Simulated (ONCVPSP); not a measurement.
## An odd input for ONCVPSP 4.0.1 (At)

Command:

```bash
oncvpsp.x < At.dat > At.out
```

Input:

```
# ATOM AND REFERENCE CONFIGURATION
# atsym  z   nc   nv     iexc    psfile
  At 85.00   11    4        4      upf
#
#   n    l    f
    1    0    2.00
    2    0    2.00
    2    1    6.00
    3    0    2.00
    3    1    6.00
    3    2   10.00
    4    0    2.00
    4    1    6.00
    4    2   10.00
    5    0    2.00
    5    1    6.00
    4    3   14.00
    5    2   10.00
    6    0    2.00
    6    1    4.00
#
# PSEUDOPOTENTIAL AND OPTIMIZATION
# lmax
    3
#
#   l,   rc,      ep,       ncon, nbas, qcut
    0    1.70    0.00    5    8    3.00
    1    2.25    0.00    4    9    3.50
    2    1.65    0.00    4    9    7.40
    3    0.55    0.00    4    8   31.10
#
# LOCAL POTENTIAL
# lloc, lpopt,  rc(5),   dvloc0
    1    5    0.55    1.00
#
# VANDERBILT-KLEINMAN-BYLANDER PROJECTORs
# l, nproj, debl
    0    2    1.90
    1    2    3.50
    2    2    2.90
    3    2    2.40
#
# MODEL CORE CHARGE
# icmod, fcfact, rcfact
    0    0.00    0.00
#
# LOG DERIVATIVE ANALYSIS
# epsh1, epsh2, depsh
   -9.00    5.00    0.04
#
# OUTPUT GRID
# rlmax, drl
    6.00    0.01
#
# TEST CONFIGURATIONS
# ncnf
    4
# nvcnf
#   n    l    f
    4
    4    3   14.00
    5    2   10.00
    6    0    2.00
    6    1    5.00
#
    4
    4    3   14.00
    5    2   10.00
    6    0    2.00
    6    1    3.00
#
    4
    4    3   14.00
    5    2   10.00
    6    0    2.00
    6    1    2.00
#
    4
    4    3   14.00
    5    2   10.00
    6    0    1.00
    6    1    5.00
#
```

This is an input that runs to its end, with one change: lloc set to 1. The unchanged file is no sound one. Note: ghosts flagged at negative energy: s at -902.8 eV, s at -153.6 eV, p at -829.2 eV, d at -1572.8 eV, p at -0.48 eV; no localised positive-energy state flagged. A true bound ghost makes a file unfit for plane-wave use.

Problem. How does the run end?

Solution. The program refuses the input: "test_data: rc < rc(lloc) for l = 0. Not allowed.".

```
ONCVPSP  (Optimized Norm-Conservinng Vanderbilt PSeudopotential)
scalar-relativistic version 4.0.1

test_data: rc < rc(lloc) for l = 0.  Not allowed.
test_data: rc < rc(lloc) for l = 2.  Not allowed.
test_data: rc < rc(lloc) for l = 3.  Not allowed.
ERROR: test_data found   3 ERROR; stopping
```
